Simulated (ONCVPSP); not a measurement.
## PBE ONCV dataset for erbium, scalar-relativistic all-electron reference.

Input for ONCVPSP 4.0.1:

```
# ATOM AND REFERENCE CONFIGURATION
# atsym  z   nc   nv     iexc    psfile
  Er 68.00    9    5        4      upf
#
#   n    l    f
    1    0    2.00
    2    0    2.00
    2    1    6.00
    3    0    2.00
    3    1    6.00
    3    2   10.00
    4    0    2.00
    4    1    6.00
    4    2   10.00
    4    3   12.00
    5    0    2.00
    5    1    6.00
    6    0    1.50
    6    1    0.50
#
# PSEUDOPOTENTIAL AND OPTIMIZATION
# lmax
    3
#
#   l,   rc,      ep,       ncon, nbas, qcut
    0    2.25    0.00    5    9    4.60
    1    2.70    0.00    4    7    4.80
    2    2.50    0.06    5    9    3.50
    3    1.30    0.00    4    9   13.90
#
# LOCAL POTENTIAL
# lloc, lpopt,  rc(5),   dvloc0
    4    5    1.25    6.00
#
# VANDERBILT-KLEINMAN-BYLANDER PROJECTORs
# l, nproj, debl
    0    3    1.20
    1    2    1.70
    2    1    2.50
    3    3    4.00
#
# MODEL CORE CHARGE
# icmod, fcfact, rcfact
    1    0.35    0.00
#
# LOG DERIVATIVE ANALYSIS
# epsh1, epsh2, depsh
   -3.00    5.00    0.02
#
# OUTPUT GRID
# rlmax, drl
    6.00    0.01
#
# TEST CONFIGURATIONS
# ncnf
    4
# nvcnf
#   n    l    f
    5
    4    3   12.00
    5    0    2.00
    5    1    6.00
    6    0    2.00
    6    1    0.00
#
    5
    4    3   12.00
    5    0    2.00
    5    1    6.00
    6    0    1.00
    6    1    0.00
#
    5
    4    3   12.00
    5    0    2.00
    5    1    6.00
    6    0    0.00
    6    1    0.00
#
    6
    4    3   12.00
    5    0    2.00
    5    1    6.00
    6    0    1.50
    6    1    0.00
    5    2    0.50
#
```

Command:

```bash
oncvpsp.x < Er.dat > Er.out
```

Resulting log (shortened: citation, most of the input echo, consistency checks and plot data are left out):

```
ONCVPSP  (Optimized Norm-Conservinng Vanderbilt PSeudopotential)
scalar-relativistic version 4.0.1

#   n    l    f        energy (Ha)
    1    0    2.00    -2.1085985E+03
    2    0    2.00    -3.5425612E+02
    2    1    6.00    -3.1329924E+02
    3    0    2.00    -7.9396582E+01
    3    1    6.00    -6.6940191E+01
    3    2   10.00    -5.1360472E+01
    4    0    2.00    -1.5683608E+01
    4    1    6.00    -1.1588023E+01
    4    2   10.00    -6.1048055E+00
    4    3   12.00    -1.4376825E-01
    5    0    2.00    -1.9353796E+00
    5    1    6.00    -9.9887490E-01
    6    0    1.50    -1.5729830E-01
    6    1    0.50    -5.4506680E-02

Reference configufation results
  iterations    43
  all-electron total energy (Ha)   -1.30863189D+04

Begin loop to  construct optimized pseudo wave functions
and semi-local pseudopoentials for all angular momenta

   Wellstate for l =  0  n =  7
     eigenvalue =   1.0427
     asymptotic potential =   1.5427
     half-point radius =  4.1416

Calculating optimized projector #   1

 for l=   0

    Fraction of norm inside rc  0.976500
    Optimizing pswf for qcut=   4.60 a_B^-1,  ecut=  10.60 Ha
    Residual kinetic energy error=  2.12D-04 Ha

    Energy error per electron        Cutoff
         Ha          eV             Ha
         0.01000     0.27211        3.51
         0.00100     0.02721        8.46
         0.00010     0.00272       21.28
         0.00001     0.00027       43.93

Calculating optimized projector #   2

 for l=   0

    Fraction of norm inside rc  0.079959
    Optimizing pswf for qcut=   4.60 a_B^-1,  ecut=  10.60 Ha
    Residual kinetic energy error=  1.49D-04 Ha

    Energy error per electron        Cutoff
         Ha          eV             Ha
         0.01000     0.27211        2.67
         0.00100     0.02721        7.72
         0.00010     0.00272       11.76
         0.00001     0.00027       44.82

Calculating optimized projector #   3

 for l=   0

    Fraction of norm inside rc  0.191507
    Optimizing pswf for qcut=   4.60 a_B^-1,  ecut=  10.60 Ha
    Residual kinetic energy error=  1.09D-03 Ha

    Energy error per electron        Cutoff
         Ha          eV             Ha
         0.01000     0.27211        6.16
         0.00100     0.02721       10.76
         0.00010     0.00272       20.12
         0.00001     0.00027       41.77

Calculating optimized projector #   1

 for l=   1

    Fraction of norm inside rc  0.970327
    Optimizing pswf for qcut=   4.80 a_B^-1,  ecut=  11.50 Ha
    Residual kinetic energy error=  2.43D-06 Ha

    Energy error per electron        Cutoff
         Ha          eV             Ha
         0.01000     0.27211        6.19
         0.00100     0.02721        8.09
         0.00010     0.00272        9.47
         0.00001     0.00027       11.05

Calculating optimized projector #   2

 for l=   1

    Fraction of norm inside rc  0.041768
    Optimizing pswf for qcut=   4.80 a_B^-1,  ecut=  11.50 Ha
    Residual kinetic energy error=  1.32D-07 Ha

    Energy error per electron        Cutoff
         Ha          eV             Ha
         0.01000     0.27211        3.72
         0.00100     0.02721        5.99
         0.00010     0.00272        7.84
         0.00001     0.00027        9.28

WARNING wellstate: moderately localized bound state found for n= 5 l=  2
WARNING scattering state with energy  0.05000000
WARNING will be used for the first projector

   Wellstate for l =  2  n =  6
     eigenvalue =   0.0500
     asymptotic potential =   0.5500
     half-point radius = 23.2613

Calculating optimized projector #   1

 for l=   2

    Fraction of norm inside rc  0.084601
    Optimizing pswf for qcut=   3.50 a_B^-1,  ecut=   6.13 Ha
    Residual kinetic energy error=  1.52D-03 Ha

    Energy error per electron        Cutoff
         Ha          eV             Ha
         0.01000     0.27211        4.06
         0.00100     0.02721        6.77
         0.00010     0.00272       30.91
         0.00001     0.00027       44.89

   Wellstate for l =  3  n =  6
     eigenvalue =   3.8562
     asymptotic potential =   4.3562
     half-point radius =  2.6378

   Wellstate for l =  3  n =  7
     eigenvalue =   7.8562
     asymptotic potential =   8.3562
     half-point radius =  2.4614

Calculating optimized projector #   1

 for l=   3

    Fraction of norm inside rc  0.862081
    Optimizing pswf for qcut=  13.91 a_B^-1,  ecut=  96.68 Ha
    Residual kinetic energy error=  5.42D-05 Ha

    Energy error per electron        Cutoff
         Ha          eV             Ha
         0.01000     0.27211       70.71
         0.00100     0.02721       80.32
         0.00010     0.00272       89.19

Calculating optimized projector #   2

 for l=   3

    Fraction of norm inside rc  0.119288
    Optimizing pswf for qcut=  13.91 a_B^-1,  ecut=  96.68 Ha
    Residual kinetic energy error=  2.86D-05 Ha

    Energy error per electron        Cutoff
         Ha          eV             Ha
         0.01000     0.27211       72.45
         0.00100     0.02721       83.63
         0.00010     0.00272       92.31
         0.00001     0.00027      142.77

Calculating optimized projector #   3

 for l=   3

    Fraction of norm inside rc  0.121120
    Optimizing pswf for qcut=  13.91 a_B^-1,  ecut=  96.68 Ha
    Residual kinetic energy error=  2.60D-04 Ha

    Energy error per electron        Cutoff
         Ha          eV             Ha
         0.01000     0.27211       80.57
         0.00100     0.02721       91.46
         0.00010     0.00272      113.76
         0.00001     0.00027      216.63

Construct Vanderbilt / Kleinmman-Bylander projectors

B matrix Hermiticity error, ll=   0
   1   2    1.5200E-04
   1   3   -3.6965E-04
   2   3    5.0515E-05

  Orthonormal projector coefficients  1.2193E+01  3.9224E+00  9.6369E-01

B matrix Hermiticity error, ll=   1
   1   2    4.3018E-05

  Orthonormal projector coefficients  2.5732E+00  5.4086E-01

B matrix Hermiticity error, ll=   3
   1   2   -8.4290E-04
   1   3    1.1886E-03
   2   3    4.8148E-04

  Orthonormal projector coefficients -3.0565E+01 -1.6134E+01 -3.8213E+00

Model core correction analysis
  based on d2Exc/dn_idn_j

d2excae - all-electron derivatives

   -1.943291D-02   -1.205234D-02   -9.011466D-03   -8.856851D-04
   -3.057968D-04
   -1.204727D-02   -2.604079D-02   -2.260141D-02   -1.362790D-03
   -6.377334D-04
   -9.003156D-03   -2.261436D-02   -2.320757D-02   -1.937634D-03
   -5.183581D-04
   -9.878065D-04   -1.539578D-03   -2.504066D-03   -1.740778D-03
   -9.683181D-05
   -3.434451D-04   -6.933237D-04   -7.111473D-04   -2.983746D-04
   -3.007035D-05

d2excps - pseudofunction derivatives with no core correction

   -3.573699D-02   -2.056039D-02   -1.286646D-02   -1.450390D-03
   -4.936911D-04
   -2.055562D-02   -2.384276D-02   -2.083297D-02   -1.336751D-03
   -5.791191D-04
   -1.285823D-02   -2.084574D-02   -2.281643D-02   -1.875308D-03
   -5.053547D-04
   -1.552547D-03   -1.513373D-03   -2.442113D-03   -1.735783D-03
   -9.161944D-05
   -5.313516D-04   -6.347294D-04   -6.982708D-04   -2.933280D-04
   -2.924844D-05

rms 2nd derivative error    4.253418E-03

Polynomial model core charge

d2excps - pseudofunction derivatives with core correction

   -2.339556D-02   -1.514658D-02   -1.081220D-02   -1.042685D-03
   -3.880202D-04
   -1.514164D-02   -1.994591D-02   -1.921449D-02   -1.064707D-03
   -5.021998D-04
   -1.080393D-02   -1.922732D-02   -2.181953D-02   -1.781338D-03
   -4.608306D-04
   -1.144785D-03   -1.241510D-03   -2.347915D-03   -1.712564D-03
   -8.666406D-05
   -4.256614D-04   -5.577884D-04   -6.536672D-04   -2.882924D-04
   -2.712610D-05

rms 2nd derivative error    2.036550E-03

Pseudoatom total energy -187.391797

Diagnostic tests using Vanderbilt-Kleinman-Bylander pseudopotentials
  1 or more projectors used as specified by nproj input data

   l    rcore       rmatch      e in        delta e   norm test  slope test

   0   2.2562976   2.3248036  -1.9353796   0.0000012   1.0001583   1.0001463
   0   2.2562976   2.3248036  -0.1572983   0.0000009   1.0000206   1.0000166
   0   2.2562976   2.3248036   1.0427017   0.0000117   1.0001683   1.0001683

   1   2.7160251   2.7984895  -0.9988749   0.0000006   1.0001023   1.0000990
   1   2.7160251   2.7984895  -0.0545067   0.0000005   1.0000145   1.0000116

   2   2.5128122   2.5891066   0.0500000   0.0000004   1.0000005   1.0000005

   3   1.3013141   1.3408248  -0.1437682   0.0000018   1.0003534   1.0003456
   3   1.3013141   1.3408248   3.8562318   0.0001923   1.0004335   1.0004335
   3   1.3013141   1.3408248   7.8562318   0.0001046   1.0006566   1.0006566

 Testing for bound ghosts
   n   l    E NL Schr. Eq   E Basis Diag.   E Cutoff

   1   0       -1.935378       -1.935374     88.44
   2   0       -0.157297       -0.135007     88.44

   2   1       -0.998874       -0.998630     30.48
   3   1       -0.054506       -0.025072     30.48

   3   2       -0.053640       -0.044988     54.58

   4   3       -0.143766       -0.141474    360.91

 Testing for highly-localized positive-energy ghosts
       l    <radius>/rc     E Basis Diag.   E Cutoff

       0        0.678588       10.078902     88.44  WARNING - GHOST(+)

Test configuration 0

   n   l     f        eae           eps        diff
   1   0  2.0000-2108.59853193
   2   0  2.0000 -354.25612114
   2   1  6.0000 -313.29923546
   3   0  2.0000  -79.39658206
   3   1  6.0000  -66.94019080
   3   2 10.0000  -51.36047218
   4   0  2.0000  -15.68360780
   4   1  6.0000  -11.58802336
   4   2 10.0000   -6.10480546
   4   3 12.0000   -0.14376825   -0.14376643    1.81D-06
   5   0  2.0000   -1.93537957   -1.93537841    1.16D-06
   5   1  6.0000   -0.99887490   -0.99887430    6.02D-07
   6   0  1.5000   -0.15729830   -0.15729742    8.83D-07
   6   1  0.5000   -0.05450668   -0.05450617    5.12D-07

    Total energies and differences
      AE_ref= -1.30863189D+04  AE_tst= -1.30863189D+04  dif=  0.00D+00
      PS_ref= -1.87391797D+02  PS_tst= -1.87391797D+02  dif= -1.05D-08
      PSP excitation error=  1.05D-08

Test configuration 1

   n   l     f        eae           eps        diff
   1   0  2.0000-2108.56997619
   2   0  2.0000 -354.22780503
   2   1  6.0000 -313.27089243
   3   0  2.0000  -79.36861949
   3   1  6.0000  -66.91222212
   3   2 10.0000  -51.33246577
   4   0  2.0000  -15.65544984
   4   1  6.0000  -11.55980146
   4   2 10.0000   -6.07649350
   4   3 12.0000   -0.11525825   -0.11505420    2.04D-04
   5   0  2.0000   -1.90586348   -1.90609273   -2.29D-04
   5   1  6.0000   -0.96958197   -0.96978628   -2.04D-04
   6   0  2.0000   -0.14079523   -0.14081247   -1.72D-05

    Total energies and differences
      AE_ref= -1.30863189D+04  AE_tst= -1.30863697D+04  dif= -5.08D-02
      PS_ref= -1.87391797D+02  PS_tst= -1.87442248D+02  dif= -5.05D-02
      PSP excitation error= -3.03D-04

Test configuration 2

   n   l     f        eae           eps        diff
   1   0  2.0000-2108.81267531
   2   0  2.0000 -354.46951302
   2   1  6.0000 -313.51273759
   3   0  2.0000  -79.60899947
   3   1  6.0000  -67.15262835
   3   2 10.0000  -51.57299506
   4   0  2.0000  -15.89635261
   4   1  6.0000  -11.80091098
   4   2 10.0000   -6.31788778
   4   3 12.0000   -0.35717250   -0.35747581   -3.03D-04
   5   0  2.0000   -2.15041542   -2.15002968    3.86D-04
   5   1  6.0000   -1.21359491   -1.21337995    2.15D-04
   6   0  1.0000   -0.33288333   -0.33283469    4.86D-05

    Total energies and differences
      AE_ref= -1.30863189D+04  AE_tst= -1.30861342D+04  dif=  1.85D-01
      PS_ref= -1.87391797D+02  PS_tst= -1.87207613D+02  dif=  1.84D-01
      PSP excitation error=  5.47D-04

Test configuration 3

   n   l     f        eae           eps        diff
   1   0  2.0000-2109.09845160
   2   0  2.0000 -354.75338343
   2   1  6.0000 -313.79680787
   3   0  2.0000  -79.89071923
   3   1  6.0000  -67.43438579
   3   2 10.0000  -51.85494456
   4   0  2.0000  -16.17887930
   4   1  6.0000  -12.08374539
   4   2 10.0000   -6.60113079
   4   3 12.0000   -0.64079225   -0.64215081   -1.36D-03
   5   0  2.0000   -2.43733298   -2.43623171    1.10D-03
   5   1  6.0000   -1.49837170   -1.49759085    7.81D-04

    Total energies and differences
      AE_ref= -1.30863189D+04  AE_tst= -1.30856947D+04  dif=  6.24D-01
      PS_ref= -1.87391797D+02  PS_tst= -1.86768218D+02  dif=  6.24D-01
      PSP excitation error=  6.60D-04

Test configuration 4

   n   l     f        eae           eps        diff
   1   0  2.0000-2108.56061255
   2   0  2.0000 -354.21748799
   2   1  6.0000 -313.26059086
   3   0  2.0000  -79.35870771
   3   1  6.0000  -66.90230578
   3   2 10.0000  -51.32244828
   4   0  2.0000  -15.64524971
   4   1  6.0000  -11.54948080
   4   2 10.0000   -6.06592867
   4   3 12.0000   -0.10428907   -0.10482401   -5.35D-04
   5   0  2.0000   -1.89340040   -1.89445418   -1.05D-03
   5   1  6.0000   -0.95828202   -0.95853935   -2.57D-04
   6   0  1.5000   -0.13843871   -0.13848390   -4.52D-05
   5   2  0.5000   -0.02998538   -0.02989341    9.20D-05

    Total energies and differences
      AE_ref= -1.30863189D+04  AE_tst= -1.30863160D+04  dif=  2.90D-03
      PS_ref= -1.87391797D+02  PS_tst= -1.87388261D+02  dif=  3.54D-03
      PSP excitation error= -6.37D-04
```

The run took about 11 s on one core of a shared server CPU.
